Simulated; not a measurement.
A geometry optimisation was started from the structure below. SnF3Cl, start shape: square planar, trans Cl/F, F/F.

```xyz
5

Sn     0.0000     0.0925     0.0000
F      2.0143     0.0925     0.0000
F      0.0000     2.1067     0.0000
F     -2.0143     0.0925     0.0000
Cl     0.0000    -2.3842     0.0000
```
Charge 0, spin multiplicity 1.

Task: Does this structure survive relaxation with PBE0-D3(BJ)/def2-TZVP with def2 ECPs, restricted as run, and what comes out?

Result: After 5 energy evaluations the energy has fallen by 15.9 kcal/mol and the intended bonds are there, in a shape that is square planar, trans Cl/F, F/F. The end point (C2v): first-order saddle, 125i cm⁻¹. The lowest imaginary mode moves mainly F3, F2, F4. The symmetry of the start probably held the run here.
Followed downhill from there, the structure relaxes by a further 30.9 kcal/mol and now the bonds are those of the previous point, in a shape that is tetrahedral (now against before: sorted bond angles differing by up to 70°). The end point (C3v): minimum.

Final distances Sn1–F2 1.882 Å, Sn1–F3 1.882 Å, Sn1–F4 1.882 Å, Sn1–Cl5 2.262 Å; angles at Sn1 107, 107, 107, 112, 112, 112°.

Bonds are judged by distance (1.2 times the sum of covalent radii, 1.32 for bridging hydrogen, 1.5 where pieces are held stiffly; atoms across a flat four-ring of two O, N, S or halogen bridges, and doubly bridged s-block atoms, are not joined).
